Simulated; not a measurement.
Results of a calculation; reference values are marked as such.
The barium ion Ba2+, configuration [Kr] 4d10 5s1.5 5p6 5d0.5 (fractional occupations, a model configuration). Level of theory: scalar-relativistic Kohn-Sham, r2SCAN, spin-polarised, spherical densities, finite nucleus; open shells are filled with parallel spins first (spin-orbit coupling, left out, can overturn this in heavy ions); meta-GGA in the generalised Kohn-Sham scheme; Fermi nuclear charge, rms radius 4.8378 fm (a radial shooting solver on a logarithmic mesh with Libxc functionals).

Local quantities along the radius. ELF = 1/(1 + alpha^2) is the electron localisation function; alpha = (tau - tau_W)/tau_unif compares the Pauli kinetic energy density with that of the uniform gas (summed over spins). tau is taken from the large components.

```
   r/bohr * ELF (the largest magnitude, 0.999, reaches the edge; | marks zero)
 0.001208 |                                                      *
 0.001395 |                                                      *
 0.001611 |                                                      *
 0.001861 |                                                      *
 0.002166 |                                                      *
 0.002502 |                                                      *
 0.002889 |                                                      *
 0.003364 |                                                      *
 0.003885 |                                                      *
 0.004486 |                                                      *
 0.005181 |                                                      *
 0.006032 |                                                      *
 0.006966 |                                                      *
 0.008045 |                                                      *
 0.009365 |                                                      *
  0.01082 |                                                     *
  0.01249 |                                                     *
  0.01443 |                                                    *
  0.01679 |                                                  *
   0.0194 |                                               *
   0.0224 |                                         *
  0.02608 |                               *
  0.03012 |                       *
  0.03478 |                  *
  0.04017 |                 *
  0.04676 |                     *
    0.054 |                            *
  0.06237 |                                   *
   0.0726 |                                        *
  0.08385 |                                        *
  0.09684 |                                    *
   0.1118 |                            *
   0.1302 |                   *
   0.1504 |                 *
   0.1736 |                       *
   0.2022 |                                 *
   0.2335 |                                       *
   0.2696 |                                         *
   0.3114 |                                    *
   0.3625 |                    *
   0.4186 |          *
   0.4835 |              *
   0.5629 |                                *
     0.65 |                                         *
   0.7507 |                                         *
    0.867 |                                  *
    1.009 |                     *
    1.166 |             *
    1.346 |                *
    1.567 |                              *
     1.81 |                                        *
     2.09 |                                         *
    2.414 |                                     *
     2.81 |                        *
    3.246 |         *
    3.748 |  *
    4.364 |*
    5.039 *
     5.82 *
    6.721 *
    7.825 *
```

On this mesh the ELF has minima near r = 0.040, 0.15, 0.42, 1.2 bohr, which separate the shells, and maxima near 0.084 (0.74), 0.27 (0.76), 0.75 (0.76), 2.1 (0.77).

Time and hardware: the run behind this needed 0.2 s of wall time on one thread (processor not recorded).
